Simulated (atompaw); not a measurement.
Building the PAW (atompaw) potential for Hf (Z = 72) (PBEsol, scalar-relativistic).

| Item | Value |
| --- | --- |
| Element | Hf |
| Generator | atompaw 4.2.0.5 |
| Type | PAW |
| Functional | PBEsol |
| Relativity | scalar-relativistic |
| Frozen core | [Kr] 4d10 4f14 5s2 |
| Valence charge | 10 |
| Reference configuration | 5p6 5d2 6s1 6p0 (charge +1) |
| Partial waves | 6s (bound): rc 2.90 bohr; 6s channel at -0.3 Ry: rc 2.90 bohr; 5p (bound): rc 2.45 bohr; 6p (bound, empty): rc 2.30 bohr; 5d (bound): rc 2.10 bohr; 5d channel at -0.1 Ry: rc 2.90 bohr |
| Local potential | troulliermartins scheme with l = 3 at 0 Ry, radius 2.00 bohr |
| Core correction | smooth core density matched at 1.85 bohr |
| Augmentation charge | besselshape compensation charge, radius 2.30 bohr; PAW radius 2.90 bohr; waves and projectors: custom rrkj gramschmidtortho |

All-electron outer shells of the reference configuration (PBEsol, scalar-relativistic, ld1.x):

```json
{"shell": "5p", "level (eV)": "-42.55", "outermost node (bohr)": "0.60", "outermost maximum (bohr)": "1.16"}
{"shell": "4f", "level (eV)": "-23.81", "outermost node (bohr)": "–", "outermost maximum (bohr)": "0.45"}
{"shell": "6s", "level (eV)": "-11.01", "outermost node (bohr)": "1.36", "outermost maximum (bohr)": "2.78"}
{"shell": "5d", "level (eV)": "-9.25", "outermost node (bohr)": "0.67", "outermost maximum (bohr)": "1.67"}
{"shell": "6p", "level (eV)": "-6.33", "outermost node (bohr)": "1.64", "outermost maximum (bohr)": "3.62"}
```

Problem. Does the generator finish with these settings?

Solution. No. atompaw 4.2.0.5 stopped with "atompaw: The overlap operator has at least one negative eigenvalue!": the overlap operator built from these waves and projectors is not positive definite.

Run time: the atompaw run behind this lasted 12 s of wall time on one thread (processor not recorded).
